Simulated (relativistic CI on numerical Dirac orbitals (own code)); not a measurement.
# Level scheme of Ds CVIII

Method of calculation: Dirac-Coulomb-Breit CI, KLI orbitals optimised for each configuration, a model potential for QED, unscaled Slater integrals (own radial code, finite nucleus).

Configuration list (outside the closed core 1s2): 2s, 2p, 3s, 3p, 3d, 4s, 4p, 4d, 4f, 5s, 5p, 5d, 5f, 5g, 6s, 6p, 6d. Levels of other configurations are missing.

The lowest level is 2s 2S_1/2, with 100 % of that term; Hund's rules for 2s give 2S with J = 1/2, in agreement.

| No. | Configuration | Term | J | E (eV) | % | Next component (%) | Landé g | Lifetime (s) |
| --- | --- | --- | --- | --- | --- | --- | --- | --- |
| 1 | 2s | 2S | 1/2 | 0.0 | 100 |  | 1.867 |  |
| 2 | 2p | 2P° | 1/2 | 314.4 | 100 |  | 0.529 | 8.20e-11 |
| 3 | 2p | 2P° | 3/2 | 10881.6 | 100 |  | 1.248 | 1.33e-15 |
| 4 | 3s | 2S | 1/2 | 30367.8 | 100 |  | 1.945 | 3.76e-16 |
| 5 | 3p | 2P° | 1/2 | 30437.4 | 100 |  | 0.608 | 1.82e-16 |
| 6 | 3p | 2P° | 3/2 | 33598.7 | 100 |  | 1.295 | 5.90e-16 |
| 7 | 3d | 2D | 3/2 | 33603.4 | 100 |  | 0.761 | 9.07e-17 |
| 8 | 3d | 2D | 5/2 | 34286.6 | 100 |  | 1.164 | 1.14e-16 |
| 9 | 4s | 2S | 1/2 | 40455.3 | 100 |  | 1.971 | 6.03e-16 |
| 10 | 4p | 2P° | 1/2 | 40481.0 | 100 |  | 0.635 | 3.28e-16 |
| 11 | 4p | 2P° | 3/2 | 41787.8 | 100 |  | 1.312 | 8.88e-16 |
| 12 | 4d | 2D | 3/2 | 41790.3 | 100 |  | 0.778 | 2.05e-16 |
| 13 | 4f | 2F° | 5/2 | 42081.6 | 100 |  | 0.836 | 4.73e-16 |
| 14 | 4d | 2D | 5/2 | 42082.3 | 100 |  | 1.180 | 2.62e-16 |
| 15 | 4f | 2F° | 7/2 | 42217.0 | 100 |  | 1.123 | 5.11e-16 |
| 16 | 5s | 2S | 1/2 | 44916.5 | 100 |  | 1.983 | 1.02e-15 |
| 17 | 5p | 2P° | 1/2 | 44928.7 | 100 |  | 0.647 | 5.83e-16 |
| 18 | 5p | 2P° | 3/2 | 45584.7 | 100 |  | 1.320 | 1.43e-15 |
| 19 | 5d | 2D | 3/2 | 45586.0 | 100 |  | 0.786 | 3.90e-16 |
| 20 | 5f | 2F° | 5/2 | 45735.5 | 100 |  | 0.844 | 8.93e-16 |
| 21 | 5d | 2D | 5/2 | 45735.8 | 100 |  | 1.187 | 5.00e-16 |
| 22 | 5g | 2G | 7/2 | 45805.1 | 100 |  | 0.876 | 1.62e-15 |
| 23 | 5f | 2F° | 7/2 | 45805.3 | 100 |  | 1.130 | 9.70e-16 |
| 24 | 5g | 2G | 9/2 | 45845.8 | 100 |  | 1.099 | 1.68e-15 |
| 25 | 6s | 2S | 1/2 | 47259.2 | 100 |  | 1.989 | 1.64e-15 |
| 26 | 6p | 2P° | 1/2 | 47266.0 | 100 |  | 0.653 | 9.60e-16 |
| 27 | 6p | 2P° | 3/2 | 47639.5 | 100 |  | 1.324 | 2.23e-15 |
| 28 | 6d | 2D | 3/2 | 47640.3 | 100 |  | 0.790 | 6.67e-16 |
| 29 | 6d | 2D | 5/2 | 47726.8 | 100 |  | 1.191 | 8.55e-16 |

Energies count from the lowest computed level; ° marks odd parity; lifetimes are radiative, by E1, M1, E2, M2 decay to levels of this space only.

The mean weight of the leading LS term, summed over parents, in these 29 levels is 100 %, and that of the leading jj configuration (from the same eigenvectors) 100 %.

At this charge energies of transitions that change n are usually good to better than 1 %, and those within a shell (Δn = 0) to a few per cent.

The run behind this took 1 s of wall time on one thread (processor not recorded).
